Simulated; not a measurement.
C5H2MnN5O, that is [Mn(H2O)(CN)5]- with one electron fewer. Charge 0, multiplicity 3. Geometry PBE-D4/def2-SVP, that of the charge -1 quartet; atoms count from 1.

```tsv
atom	x (Å)	y (Å)	z (Å)
Mn1	0.180	0.075	0.188
O2	-1.160	-1.323	-0.754
H3	-0.814	-1.256	-1.672
H4	-1.968	-0.762	-0.762
C5	1.321	1.416	0.906
N6	2.026	2.256	1.346
C7	1.566	-1.317	0.313
N8	2.364	-2.187	0.354
C9	-1.343	1.343	-0.054
N10	-2.340	1.938	-0.272
C11	-0.527	-0.415	1.958
N12	-0.992	-0.738	2.994
C13	0.742	0.447	-1.692
N14	0.946	0.524	-2.852
```

The charge 0 triplet is spin-contaminated (final ⟨S²⟩ up to 3.11, 2.00 for a pure state).

Estimate the Mulliken populations from the PBE0/def2-TZVP orbitals of the program.


```csv
atom,charge (e),spin (α − β),d electrons
Mn1,0.40,3.53,5.15
O2,-0.45,-0.04,–
H3,0.39,0.00,–
H4,0.39,0.00,–
C5,-0.17,-0.29,–
N6,0.02,0.01,–
C7,-0.13,-0.31,–
N8,0.02,-0.04,–
C9,-0.19,-0.27,–
N10,0.01,0.01,–
C11,-0.13,-0.31,–
N12,0.02,-0.04,–
C13,-0.19,-0.27,–
N14,0.01,0.01,–
```
Mulliken values depend strongly on the basis.

Where does the spin sit?

Summed by element: Mn 3.53, O -0.04, H 0.01, C -1.45, N -0.04, of 2 unpaired in all. Largest on single atoms: Mn1 3.53, C7 -0.31, C11 -0.31.

And the Mayer bond orders between heavy atoms (over 0.3)?

Mn1–O2 0.46 (2.15 Å); Mn1–C5 0.87 (1.90 Å); Mn1–C7 0.74 (1.97 Å); Mn1–C9 0.75 (2.00 Å); Mn1–C11 0.74 (1.97 Å); Mn1–C13 0.75 (2.00 Å); C5–N6 2.71 (1.18 Å); C7–N8 2.76 (1.18 Å); C9–N10 2.83 (1.18 Å); C11–N12 2.76 (1.18 Å); C13–N14 2.83 (1.18 Å).
